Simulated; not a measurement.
Kinetic energies: the exact non-interacting value of the Kohn-Sham orbitals and orbital-free approximations, in hartree. Species: Hg+ [Xe] 4f14 5d10 6s1; Pb4+ [Xe] 4f14 5d10; Co4+ [Ar] 3d5; Lr2+ [Rn] 5f14 7s1; Cn [Rn] 5f14 6d10 7s2. All-electron calculation, non-relativistic Kohn-Sham, exchange-only LDA, spin-polarised, spherical densities, point nucleus. Program: a radial shooting solver on a logarithmic mesh with Libxc functionals. Every spin shell is full or empty, so the densities are truly spherical. Functionals are evaluated on that one density, not self-consistently.

| functional | Hg+ | Pb4+ | Co4+ | Lr2+ | Cn |
|---|---|---|---|---|---|
| exact | 18395.6 | 19507.4 | 1373.94 | 33539.8 | 40918.2 |
| Thomas-Fermi | 17545 | 18614 | 1284.8 | 32117 | 39227 |
| von Weizsacker | 6508.9 | 6846.1 | 708.34 | 10896 | 12923 |
| TF + vW | 24054 | 25461 | 1993.1 | 43013 | 52150 |
| TF + vW/9 | 18268 | 19375 | 1363.5 | 33327 | 40663 |
| TF + vW/5 | 18847 | 19984 | 1426.5 | 34296 | 41812 |
| LC94 | 18398 | 19512 | 1373.8 | 33553 | 40934 |
| APBEK | 18403 | 19516 | 1375.1 | 33558 | 40939 |
| revAPBEK | 18428 | 19543 | 1378.7 | 33598 | 40986 |
| Thakkar | 18251 | 19354 | 1368.3 | 33258 | 40564 |
| Pearson | 18240 | 19345 | 1356.1 | 33285 | 40615 |
| LKT | 21319 | 22581 | 1714.6 | 38392 | 46655 |
| DePristo-Kress | 18358 | 19469 | 1372.7 | 33474 | 40835 |
| Ernzerhof | 18307 | 19416 | 1369.6 | 33388 | 40734 |

Cost: 5 timed runs behind this needed 0.12 to 0.33 s of wall time each (median 0.26 s), on one thread (processor not recorded).
